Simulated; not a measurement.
Species: V+. Configuration: [Ar] 3d4 (the NIST ground configuration). All-electron calculation, Dirac Kohn-Sham, PBE, spin-unpolarised, spherical densities, point nucleus; open shells are shared between the two j in proportion to 2j + 1. Program: a radial shooting solver on a logarithmic mesh with Libxc functionals.

Normalised radial functions P(r) = r R(r) (large component), r in bohr:

r,3p3/2,3d5/2
0.004668,0.0028,0.0000
0.005981,0.0045,0.0000
0.007726,0.0074,0.0000
0.009901,0.0118,0.0001
0.01279,0.0190,0.0001
0.01639,0.0299,0.0003
0.02117,0.0472,0.0006
0.02735,0.0732,0.0012
0.03505,0.1100,0.0025
0.04527,0.1633,0.0050
0.05801,0.2319,0.0095
0.07494,0.3192,0.0183
0.09603,0.4123,0.0335
0.124,0.4987,0.0604
0.159,0.5419,0.1029
0.2053,0.5018,0.1700
0.2652,0.3345,0.2651
0.3399,0.0389,0.3828
0.4391,-0.3627,0.5200
0.5626,-0.7476,0.6476
0.7268,-1.0101,0.7445
0.9314,-1.0433,0.7764
1.203,-0.8619,0.7382
1.542,-0.5811,0.6468
1.991,-0.3078,0.5208
2.572,-0.1249,0.3843
3.297,-0.0382,0.2577
4.258,-0.0075,0.1473
5.457,-0.0009,0.0702

3p3/2: eigenvalue -46.905 eV, 1 radial node at r = 0.349 bohr, <r> = 1.03 bohr, 90 % of the charge inside 1.60 bohr. 3d5/2: eigenvalue -8.965 eV, 0 radial nodes, <r> = 1.56 bohr, 90 % of the charge inside 2.80 bohr.

The calculation behind this took 0.11 s of wall time on one thread (processor not recorded).
